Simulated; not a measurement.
Reaction (ligand exchange at the Si–O bond): `OCCO[SiH3]` + `ClC[TeH]` → `[SiH3][Te]CCl` + `OCCO`

Program: an electronic-structure code. Geometries: PBE0-D4/def2-TZVP. ΔE: electronic, gas phase. CCSD(T)/CBS is the MP2 limit (def2-TZVPP, def2-QZVPP) plus CCSD(T) − MP2 in def2-TZVPP, frozen cores. This one scheme is used for every species. Functionals use def2-TZVPP. Elements past krypton have def2 core potentials. For Te outer-core shells are correlated without core-valence functions, which leaves a few kJ/mol of doubt a bond. One conformer a species, not always the lowest.

Q: Is it downhill or uphill in electronic energy at CCSD(T)/CBS, and by how much? (An estimate is asked.)

A: the program gave: Uphill: ΔE = +0.30 eV.

Q: What do these levels give: PBE-D4, r2SCAN-D4, PBE, HF/def2-TZVPP, CCSD/def2-TZVPP, MP2/CBS(def2)? (Best estimate.)

A: The calculation gave: PBE-D4 0.14, r2SCAN-D4 0.27, PBE 0.15, HF/def2-TZVPP 0.53, CCSD/def2-TZVPP 0.39, MP2/CBS(def2) 0.25 eV.

Largest T1 diagnostic among the species: 0.011.

From PBE to PBE0 (25 % exact exchange), in def2-TZVPP and without D4, ΔE moves by +0.04 eV. In def2-TZVPP, CCSD(T) changes the Hartree–Fock value by −0.17 eV (the triples alone add −0.03 eV) and MP2 changes it by −0.22 eV.

Wall times of runs on species here (6 to 13 atoms): PBE-D4/def2-TZVPP single point (4 runs), 2.3 to 3 s each on 2 to 4 threads; CCSD(T)/def2-TZVPP single point (4 runs), 11 s to 4.6 min each on 2 to 4 threads, plus one NVIDIA H100 GPU for one of the runs. They ran on AMD EPYC 7R13 or Arm Neoverse V1. The hosts and some GPUs were shared with other jobs. The program was a development build.
